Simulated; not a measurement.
Results of a calculation; reference values are marked as such.
Mean orbital radii <r> (bohr) of neutral nobelium, [Rn] 5f14 7s2, at several levels of relativity; Dirac values are averaged over j with weights 2j + 1. Spin-unpolarised spherical Kohn-Sham, BLYP, point nucleus unless stated (finite: rms radius 5.8989 fm), a radial shooting solver on a logarithmic mesh with Libxc functionals. A level marked "c x" has the speed of light scaled by that factor.

shell  non-rel.  scalar-rel., finite nucleus  Dirac, c x 3  Dirac, c x 5  change of magnitude, last against first (%)
3d       0.1245                       0.1216        0.1241        0.1243                                        -0.10
4s       0.3196                       0.2703        0.3148        0.3179                                        -0.54
4p       0.3174                       0.2959        0.3149        0.3165                                        -0.28
4d       0.3101                       0.3057        0.3095        0.3099                                        -0.07
4f       0.2905                       0.2945        0.2909        0.2907                                        +0.05
5s       0.6426                       0.5455        0.6330        0.6391                                        -0.53
5p       0.6641                       0.6211        0.6591        0.6623                                        -0.27
5d       0.7213                       0.7159        0.7206        0.7210                                        -0.04
6s        1.487                        1.206         1.460         1.478                                        -0.65
6p        1.695                        1.568         1.682         1.690                                        -0.29
5f       0.9722                        1.061        0.9798        0.9749                                        +0.27
7s        4.531                        3.759         4.467         4.509                                        -0.50

Timing: 4 timed runs behind this took 0.11 to 0.18 s of wall time each, on one thread (processor not recorded).
